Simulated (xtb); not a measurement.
C₄H₆ClF, SMILES C[C@]1(F)C[C@H]1Cl. All values are semi-empirical tight-binding results from xtb (GFN2-xTB unless named), good for trends rather than for accurate numbers. Geometry optimised at GFN2-xTB. The structure was generated by enumeration; whether it is a known compound was not checked.

```
Item                                           Result
--------------------------------------  -------------
orbital gap                                   6.72 eV
dipole moment                                  3.47 D
zero-point energy                       56.5 kcal/mol
G − E(el) at 298.15 K (modified RRHO)   37.2 kcal/mol
static polarisability (D4 model)           59.3 bohr³
solvation energy, GFN2-xTB/ALPB(water)  -4.1 kcal/mol
solvation energy, GFN2-xTB/ALPB(dmf)    -6.3 kcal/mol
```
